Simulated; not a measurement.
Species: 1-fluorobutane, C₄H₉F (charge 0, singlet). SMILES: C(CF)CC

Atoms: C1, C2, C3, C4, F5, H6, H7, H8, H9, H10, H11, H12, H13, H14. Bonds: C1-C2, C1-H6, C1-H7, C1-H8, C2-C3, C2-H9, C2-H10, C3-C4, C3-H11, C3-H12, C4-F5, C4-H13, C4-H14.

Optimised bond lengths (Å) and angles (degrees) at several levels: HF/def2-TZVP with the program; SVWN5/def2-TZVP with the program; PBE/def2-TZVP with the program; r2SCAN/def2-TZVP with the program; B3LYP-D3(BJ)/def2-TZVP with the program; PBE0/def2-TZVP with the program; wB97X-V/def2-TZVP with the program.

| coordinate | HF/def2-TZVP | SVWN5/def2-TZVP | PBE/def2-TZVP | r2SCAN/def2-TZVP | B3LYP-D3(BJ)/def2-TZVP | PBE0/def2-TZVP | wB97X-V/def2-TZVP |
|---|---|---|---|---|---|---|---|
| C1-C2 | 1.525 | 1.507 | 1.528 | 1.523 | 1.526 | 1.519 | 1.526 |
| C1-H6 | 1.086 | 1.104 | 1.101 | 1.094 | 1.093 | 1.094 | 1.095 |
| C1-H8 | 1.084 | 1.101 | 1.099 | 1.092 | 1.091 | 1.092 | 1.093 |
| C2-C3 | 1.526 | 1.509 | 1.530 | 1.525 | 1.527 | 1.521 | 1.527 |
| C2-H9 | 1.085 | 1.104 | 1.101 | 1.094 | 1.092 | 1.094 | 1.095 |
| C2-H10 | 1.087 | 1.107 | 1.104 | 1.097 | 1.095 | 1.096 | 1.098 |
| C3-C4 | 1.512 | 1.494 | 1.515 | 1.509 | 1.511 | 1.507 | 1.513 |
| C3-H11 | 1.087 | 1.107 | 1.103 | 1.097 | 1.094 | 1.096 | 1.097 |
| C2-C1-H6 | 111.3 | 111.2 | 111.4 | 111.2 | 111.2 | 111.3 | 111.1 |
| C2-C1-H7 | 111.1 | 111.0 | 111.2 | 111.0 | 111.0 | 111.1 | 110.9 |
